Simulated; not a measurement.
Consider the substitution at a C–B bond: `CBB(C)F` + `[CH3][In]([OH])[F]` → `C[O][In]([CH3])[F]` + `CBBF`.

Isolated molecules relaxed with PBE0-D4/def2-TZVP; ΔE leaves out vibrations. CBS: MP2 limit from def2 TZ/QZ plus the TZ coupled-cluster correction, frozen cores. Elements past krypton have def2 core potentials. For In outer-core shells are correlated without core-valence functions, which leaves a few kJ/mol of doubt a bond. One conformer a species, not always the lowest.

`CBB(C)F`:

Cartesian coordinates in Å:
```
C -1.557 -1.039 -0.591
B -0.269 -0.263 -1.000
B 0.457 0.952 -0.076
C 1.446 0.700 1.111
F 0.158 2.233 -0.346
H -1.173 -1.959 -0.117
H -2.200 -0.554 0.145
H -2.154 -1.384 -1.438
H 0.291 -0.629 -2.002
H 2.192 1.496 1.199
H 1.951 -0.267 1.075
H 0.858 0.715 2.039
```

`[CH3][In]([OH])[F]`:

```xyz
8

C     0.297    0.977   -0.922
In   -0.513   -0.399    0.481
O     0.199   -1.882    1.572
F    -2.418   -0.295    0.897
H     0.698    0.434   -1.777
H    -0.499    1.645   -1.247
H     1.097    1.550   -0.455
H     1.139   -2.030    1.450
```

`C[O][In]([CH3])[F]`:

Cartesian coordinates in Å:
```
C -1.792 -1.390 -0.825
O -0.497 -1.246 -0.291
In 0.278 0.505 0.150
C 2.150 1.086 0.948
F -1.091 1.839 -0.305
H -2.314 -0.437 -0.966
H -2.400 -2.014 -0.159
H -1.737 -1.893 -1.798
H 2.329 0.554 1.881
H 2.137 2.160 1.126
H 2.937 0.837 0.237
```

`CBBF`:

```xyz
9

C    -0.068    0.079    1.281
B    -0.544    0.037   -0.201
B     0.479   -0.013   -1.536
F     0.945   -1.156   -2.036
H    -0.163   -0.973    1.605
H     0.971    0.363    1.451
H    -0.725    0.644    1.947
H    -1.733    0.033   -0.398
H     0.838    0.986   -2.115
```

```json
{"species": "`CBB(C)F`", "SCS-MP2/def2-QZVPP energy (Eh)": "-229.63030"}
{"species": "`[CH3][In]([OH])[F]`", "SCS-MP2/def2-QZVPP energy (Eh)": "-405.01028"}
{"species": "`C[O][In]([CH3])[F]`", "SCS-MP2/def2-QZVPP energy (Eh)": "-444.22584"}
{"species": "`CBBF`", "SCS-MP2/def2-QZVPP energy (Eh)": "-190.37393"}
```

Work out ΔE.

ΔE = (-444.22584) + (-190.37393) − (-229.63030) − (-405.01028) = 0.04081 Eh = +25.6 kcal/mol. CCSD(T)/CBS gives +26.3 kcal/mol.

Largest T1 diagnostic among the species: 0.016.

In def2-TZVPP, CCSD(T) changes the Hartree–Fock value by +2.7 kcal/mol (the triples alone add +0.1 kcal/mol) and MP2 changes it by +4.1 kcal/mol.

Wall times of runs on species here (8 to 12 atoms): PBE0-D4/def2-TZVPP single point (4 runs), 1.8 to 3.1 s each; MP2/def2-QZVPP single point (4 runs), 12 to 23 s each; PBE0-D4/def2-TZVP relaxation (4 runs), 19 to 54 s each; CCSD(T)/def2-TZVPP single point (4 runs), 40 s to 5.6 min each; PBE0-D4/def2-TZVP vibrational analysis (3 runs), 72 s to 2.9 min each. They ran on 2 to 4 threads of Arm Neoverse V2 (where recorded). Some hosts were shared, so the times are rough. The program was a development build.
